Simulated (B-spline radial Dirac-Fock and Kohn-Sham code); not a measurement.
X-ray lines that fill the 2p3/2 vacancy in Th³⁺

System: Th³⁺, configuration [Rn] 5f1.

Level of theory: independent-particle radiative and Coulomb Auger rates from relativistic LDA hole-state orbitals, with Dirac-Fock energies; a radial finite-basis atomic code.

```
        line  multipole  energy (eV)  width (meV)  share (%)
  Lℓ (L3-M1)         E1      11109.1          142       4.41
       L3-M2         E2      11462.8         1.80     0.0560
       L3-M3         E2      12246.9         1.64     0.0507
 Lα2 (L3-M4)         E1      12807.5          249       7.73
 Lα1 (L3-M5)         E1      12966.1         2190       67.9
 Lβ6 (L3-N1)         E1      14964.3         36.4       1.13
Lβ15 (L3-N4)         E1      15581.6         48.9       1.52
 Lβ2 (L3-N5)         E1      15619.3          447       13.9
       L3-N7         E2      15964.9         3.27      0.101
 Lβ7 (L3-O1)         E1      16002.2         9.12      0.283
       L3-O4         E1      16205.5         9.01      0.279
 Lβ5 (L3-O5)         E1      16212.3         82.4       2.56
       L3-P1         E1      16254.2         1.91     0.0593
```

The listed lines hold 99.9 % of the radiative rate. The radiative width is 3.22 eV in the length form and 3.27 eV in the velocity form; the two differ because the transition energies are not eigenvalue differences of the potential that gave the orbitals.

Values without a named source are computed, but for edge energies of neutral atoms, which are taken from tables.
